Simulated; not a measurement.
The numbers below are computed, except where a source is named.
Spin polarisation of the 3d1 shell in Sc. Start: [Ar] 3d(up 0.5, down 0.5) 4s2; electrons of 3d are moved from spin down to spin up, other shells keep equal spins. Level of theory: scalar-relativistic Kohn-Sham, PBEsol, spin-polarised, spherical densities, finite nucleus; Fermi nuclear charge, rms radius of each element as measured or else 0.836 A^(1/3) + 0.57 fm (a radial shooting solver on a logarithmic mesh with Libxc functionals). Estimate the energy gained and the exchange splitting at a moment of 1 Bohr magnetons.

Answer. At moment 1 the spin-polarisation energy is -0.173 eV and the 3d exchange splitting 0.692 eV, that is 0.692 eV per Bohr magneton; E = -I m^2/4 would give I = 0.693 eV.

Cost: of two timed runs behind this, the shorter took 0.15 s of wall time and the longer 0.19 s, on one thread (processor not recorded).
